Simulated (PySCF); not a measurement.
The PySCF input, for a closed-shell 2-propyl cation whose C1–H5 bond is stretched to 1.6 times its length (not a relaxed structure):
```python
from pyscf import gto, scf, dft

mol = gto.Mole()
mol.atom = '''
    C     1.24701992    0.22197963    0.19072894
    C     0.03215475   -0.27921982   -0.35640899
    C    -1.27506950    0.02159251    0.12017772
    H     1.91425546   -0.61745011    0.44033137
    H     1.04795854    1.28540800    1.55371232
    H     1.83835994    0.70493350   -0.60250462
    H     0.10928443   -0.94898519   -1.21132822
    H    -1.81431902   -0.91369587    0.33603075
    H    -1.89021454    0.40868774   -0.70680523
    H    -1.30460378    0.69377365    0.97469641
'''
mol.basis = 'def2-sv(p)'
mol.charge = 1
mol.verbose = 4
mol.build()

mf = dft.RKS(mol)
mf.xc = 'tpss'
mf.kernel()
```

Task: Estimate the Mulliken (on the basis functions themselves) charges in atom order that TPSS/def2-SV(P) run with PySCF returns for this input.

Result: C1 -0.33, C2 0.02, C3 -0.26, H4 0.24, H5 0.20, H6 0.24, H7 0.22, H8 0.23, H9 0.23, H10 0.20

Task: What is the computed total energy (TPSS/def2-SV(P))?

Result: -118.036829 Ha

Task: What is the computed HOMO-LUMO gap (TPSS/def2-SV(P))?

Result: 3.17 eV

Task: Give the number of basis functions at the level TPSS/def2-SV(P).

Result: 56

Task: Estimate the HOMO energy that TPSS/def2-SV(P) returns for this input.

Result: -13.60 eV
